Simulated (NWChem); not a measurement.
System: C3H7Cu; SMILES of its parts C=C.[CH3][Cu]

Input file for NWChem:

```
start job
memory heap 200 mb stack 900 mb global 1100 mb
geometry units angstroms noautoz
  Cu     0.324966     0.243686     0.002990
  C      0.270452     2.147995     0.000787
  H     -0.772442     2.503319    -0.028535
  H      0.763104     2.603200    -0.869982
  H      0.715561     2.606083     0.895175
  C      1.099545    -1.566070     0.006864
  C     -0.280873    -1.633154     0.002538
  H      1.670534    -1.701434    -0.910214
  H      1.664814    -1.700272     0.927660
  H     -0.834995    -1.823350     0.920256
  H     -0.829254    -1.824498    -0.918394
end
basis spherical
  Cu library 6-31g*
  C library 6-31g*
  H library 6-31g*
end
dft
  xc pw6b95
  iterations 150
  mulliken
end
task dft energy
```

Output (shortened):

```
             Northwest Computational Chemistry Package (NWChem) 7.3.0
             --------------------------------------------------------

 C1  symmetry detected

                             Geometry "geometry" -> ""
                             -------------------------

 Output coordinates in angstroms (scale by  1.889725989 to convert to a.u.)

  No.       Tag          Charge          X              Y              Z
 ---- ---------------- ---------- -------------- -------------- --------------
    1 Cu                  29.0000    -0.00632676     0.21773938     0.00021042
    2 C                    6.0000     0.01151026     2.12274625     0.00000012
    3 H                    1.0000    -1.01722426     2.51744707    -0.02567817
    4 H                    1.0000     0.51836634     2.55985160    -0.87188982
    5 H                    1.0000     0.47649140     2.56263973     0.89341089
    6 C                    6.0000     0.69897426    -1.62012753    -0.00009913
    7 C                    6.0000    -0.68300234    -1.63473992    -0.00011596
    8 H                    1.0000     1.26153798    -1.77608980    -0.91911041
    9 H                    1.0000     1.26161788    -1.77668776     0.91877276
   10 H                    1.0000    -1.24107282    -1.80474383     0.91917074
   11 H                    1.0000    -1.24113363    -1.80413185    -0.91948848

 Effective nuclear repulsion energy (a.u.)     245.0842247169

                                 NWChem DFT Module
                                 -----------------

 Summary of "ao basis" -> "ao basis" (spherical)
 ------------------------------------------------------------------------------
       Tag                 Description            Shells   Functions and Types
 ---------------- ------------------------------  ------  ---------------------
 Cu                          6-31g*                 12       34   5s4p2d1f
 C                           6-31g*                  6       14   3s2p1d
 H                           6-31g*                  2        2   2s

            General Information
            -------------------
          SCF calculation type: DFT
          Wavefunction type:  closed shell.
          No. of atoms     :    11
          No. of electrons :    54
           Alpha electrons :    27
            Beta electrons :    27
          Charge           :     0
          Spin multiplicity:     1
          Use of symmetry is: off; symmetry adaption is: off
          Maximum number of iterations: 150
          AO basis - number of functions:    90
                     number of shells:    44
          Convergence on energy requested:  1.00D-06
          Convergence on density requested:  1.00D-05
          Convergence on gradient requested:  5.00D-04

              XC Information
              --------------
                       PW6B95 Method XC Functional
                     Hartree-Fock (Exact) Exchange  0.280
                    PW6B95 GGA Exchange Functional  0.720
                      PW6B95 Correlation Potential  1.000

             Grid Information
             ----------------
          Grid used for XC integration:  medium
          Radial quadrature: Mura-Knowles
          Angular quadrature: Lebedev.
          Tag              B.-S. Rad. Rad. Pts. Rad. Cut. Ang. Pts.
          ---              ---------- --------- --------- ---------
          Cu                  1.35      112           8.0       590
          C                   0.70       49          11.0       434
          H                   0.35       45          12.0       434
          Grid pruning is: on
          Number of quadrature shells:   574
          Spatial weights used:  Erf1

      Superposition of Atomic Density Guess
      -------------------------------------

 Sum of atomic energies:       -1755.11609650

      Non-variational initial energy
      ------------------------------

 Total energy =   -1757.106166
 1-e energy   =   -2926.091473
 2-e energy   =     923.901082
 HOMO         =      -0.318324
 LUMO         =      -0.066390

     ---------------------------------------------
      Total Density - Mulliken Population Analysis
     ---------------------------------------------

    Atom       Charge   Shell Charges
 -----------   ------   -------------------------------------------------------
    1 Cu  29    28.98   2.00  2.00  6.00  2.00  6.00  0.56  0.26  0.27  0.05  6.59  3.24  0.01
    2 C    6     7.19   2.00  0.72  2.14  0.76  1.55  0.02
    3 H    1     0.75   0.46  0.29
    4 H    1     0.75   0.46  0.29
    5 H    1     0.75   0.46  0.29
    6 C    6     6.34   2.00  0.72  1.87  0.65  1.07  0.03
    7 C    6     6.34   2.00  0.72  1.87  0.65  1.07  0.03
    8 H    1     0.73   0.45  0.27
    9 H    1     0.72   0.45  0.27
   10 H    1     0.73   0.45  0.27
   11 H    1     0.73   0.45  0.27

   convergence    iter        energy       DeltaE   RMS-Dens  Diis-err
 ---------------- ----- ----------------- --------- --------- ---------
 d= 0,ls=0.0,diis     1  -1759.5141077384 -2.00D+03  1.57D-01  1.94D+00
 d= 0,ls=0.0,diis     2  -1734.2211124598  2.53D+01  1.51D-01  1.96D+02
 d= 0,ls=0.0,diis     3  -1759.6304054126 -2.54D+01  4.68D-03  1.58D+00
 d= 0,ls=0.0,diis     4  -1759.7134189131 -8.30D-02  2.28D-03  3.02D-01
 d= 0,ls=0.0,diis     5  -1759.7236670550 -1.02D-02  2.64D-03  1.24D-01
  Resetting Diis
 d= 0,ls=0.0,diis     6  -1759.7332840633 -9.62D-03  2.61D-04  7.97D-04
 d= 0,ls=0.0,diis     7  -1759.7333631465 -7.91D-05  4.89D-04  3.77D-04
 d= 0,ls=0.0,diis     8  -1759.7331295590  2.34D-04  3.69D-04  4.19D-03
 d= 0,ls=0.0,diis     9  -1759.7333899321 -2.60D-04  2.86D-05  1.31D-05
 d= 0,ls=0.0,diis    10  -1759.7333916912 -1.76D-06  7.10D-06  2.40D-07
 d= 0,ls=0.0,diis    11  -1759.7333917213 -3.01D-08  2.90D-06  1.48D-07

         Total DFT energy =    -1759.733391721306
      One electron energy =    -2933.007867543472
           Coulomb energy =     1015.327256238295
    Exchange-Corr. energy =      -87.137005132985
 Nuclear repulsion energy =      245.084224716856

 Numeric. integr. density =       53.999998209422

                       DFT Final Molecular Orbital Analysis
                       ------------------------------------

 Vector   25  Occ=2.000000D+00  E=-2.760999D-01
              MO Center= -2.1D-02,  2.3D-01,  9.5D-04, r^2= 5.4D-01
   Bfn.  Coefficient  Atom+Function         Bfn.  Coefficient  Atom+Function
  ----- ------------  ---------------      ----- ------------  ---------------
    21      0.654896   1 Cu d  1             26      0.398249   1 Cu d  1
    19     -0.306098   1 Cu d -1             24     -0.185521   1 Cu d -1
    77      0.143245   7 C  pz               88     -0.119014  10 H  s
    90      0.118612  11 H  s                63     -0.087120   6 C  pz
    39      0.064921   2 C  pz               73     -0.064286   7 C  pz

 Vector   26  Occ=2.000000D+00  E=-2.706238D-01
              MO Center= -1.7D-02,  1.8D-01, -3.8D-04, r^2= 8.4D-01
   Bfn.  Coefficient  Atom+Function         Bfn.  Coefficient  Atom+Function
  ----- ------------  ---------------      ----- ------------  ---------------
    20      0.671476   1 Cu d  0             25      0.409318   1 Cu d  0
    60     -0.123028   6 C  s                38      0.117929   2 C  py
    14      0.113950   1 Cu s                10     -0.111970   1 Cu s
    12     -0.106679   1 Cu py               72      0.105650   7 C  py
    22     -0.102956   1 Cu d  2             42      0.087740   2 C  py

 Vector   27  Occ=2.000000D+00  E=-2.214501D-01
              MO Center=  1.0D-02,  1.1D+00,  5.3D-04, r^2= 2.2D+00
   Bfn.  Coefficient  Atom+Function         Bfn.  Coefficient  Atom+Function
  ----- ------------  ---------------      ----- ------------  ---------------
    38      0.362224   2 C  py               10      0.315245   1 Cu s
    14     -0.295333   1 Cu s                22     -0.263942   1 Cu d  2
    42      0.251358   2 C  py                6     -0.174823   1 Cu s
    27     -0.156727   1 Cu d  2             20     -0.147443   1 Cu d  0
    12     -0.137290   1 Cu py                8      0.097708   1 Cu py

 Vector   28  Occ=0.000000D+00  E=-4.194336D-02
              MO Center= -1.4D-02, -7.3D-01,  3.0D-05, r^2= 3.3D+00
   Bfn.  Coefficient  Atom+Function         Bfn.  Coefficient  Atom+Function
  ----- ------------  ---------------      ----- ------------  ---------------
    62      0.383521   6 C  py               76     -0.376352   7 C  py
    15      0.323673   1 Cu px               58      0.324701   6 C  py
    72     -0.317765   7 C  py               18      0.300416   1 Cu d -2
    11      0.194737   1 Cu px               50      0.176481   3 H  s
    23      0.175377   1 Cu d -2              7     -0.105215   1 Cu px

 Vector   29  Occ=0.000000D+00  E= 3.357296D-02
              MO Center= -3.0D-02,  2.3D-01, -7.8D-03, r^2= 7.0D+00
   Bfn.  Coefficient  Atom+Function         Bfn.  Coefficient  Atom+Function
  ----- ------------  ---------------      ----- ------------  ---------------
    17      1.014528   1 Cu pz               54     -0.166938   5 H  s
    52      0.162273   4 H  s                13      0.140617   1 Cu pz
    77     -0.110660   7 C  pz               63     -0.109904   6 C  pz
    59     -0.106871   6 C  pz               73     -0.107022   7 C  pz
     9     -0.090993   1 Cu pz               39     -0.073160   2 C  pz

 Vector   30  Occ=0.000000D+00  E= 4.958545D-02
              MO Center= -1.2D-01, -5.3D-01,  6.4D-03, r^2= 6.7D+00
   Bfn.  Coefficient  Atom+Function         Bfn.  Coefficient  Atom+Function
  ----- ------------  ---------------      ----- ------------  ---------------
    14      1.490018   1 Cu s                74     -0.745036   7 C  s
    60     -0.696091   6 C  s                16     -0.550128   1 Cu py
    10      0.472437   1 Cu s                40     -0.443098   2 C  s
    75      0.231993   7 C  px               61     -0.220609   6 C  px
    88      0.180925  10 H  s                90      0.180823  11 H  s

     ---------------------------------------------
      Total Density - Mulliken Population Analysis
     ---------------------------------------------

    Atom       Charge   Shell Charges
 -----------   ------   -------------------------------------------------------
    1 Cu  29    28.62   2.00  2.00  6.00  2.00  6.00  0.57  0.35  0.33  0.07  6.14  3.16  0.00
    2 C    6     6.81   2.00  0.65  2.08  0.73  1.33  0.03
    3 H    1     0.84   0.52  0.33
    4 H    1     0.85   0.52  0.33
    5 H    1     0.85   0.52  0.33
    6 C    6     6.42   2.00  0.67  2.07  0.63  1.01  0.04
    7 C    6     6.43   2.00  0.67  2.08  0.63  1.02  0.04
    8 H    1     0.79   0.52  0.27
    9 H    1     0.79   0.52  0.27
   10 H    1     0.80   0.52  0.27
   11 H    1     0.80   0.52  0.27

     -------------------------------------------
      Total Density - Lowdin Population Analysis
     -------------------------------------------

    Atom       Charge   Shell Charges
 -----------   ------   -------------------------------------------------------
    1 Cu  29    28.89   2.00  2.00  5.99  1.97  5.96  0.50  0.51  0.34  0.24  5.99  3.38  0.01
    2 C    6     6.64   1.99  0.56  1.89  0.48  1.68  0.05
    3 H    1     0.86   0.49  0.37
    4 H    1     0.86   0.49  0.37
    5 H    1     0.86   0.49  0.37
    6 C    6     6.28   1.99  0.55  1.88  0.42  1.37  0.08
    7 C    6     6.29   1.99  0.55  1.89  0.42  1.37  0.07
    8 H    1     0.83   0.49  0.34
    9 H    1     0.83   0.49  0.34
   10 H    1     0.83   0.49  0.34
   11 H    1     0.83   0.49  0.34

     Multipole analysis of the density
     ---------------------------------

     L   x y z        total         alpha         beta         nuclear
     -   - - -        -----         -----         ----         -------
     0   0 0 0     -0.000000    -27.000000    -27.000000     54.000000

     1   1 0 0     -0.033939     -0.016970     -0.016970     -0.000000
     1   0 1 0     -1.239100     -0.619550     -0.619550      0.000000
     1   0 0 1     -0.001701     -0.000851     -0.000851      0.000000

     2   2 0 0    -24.069847    -36.187146    -36.187146     48.304444
     2   1 1 0     -0.122683     -0.053061     -0.053061     -0.016560
     2   1 0 1     -0.000147     -0.000044     -0.000044     -0.000060
     2   0 2 0    -28.200799   -179.217393   -179.217393    330.233988
     2   0 1 1     -0.006273      0.003237      0.003237     -0.012747
     2   0 0 2    -24.106129    -20.870516    -20.870516     17.634904
```

Level: PW6B95/6-31G* (spherical d). All runs use the structure optimised with B3LYP/6-31G* (spherical d).
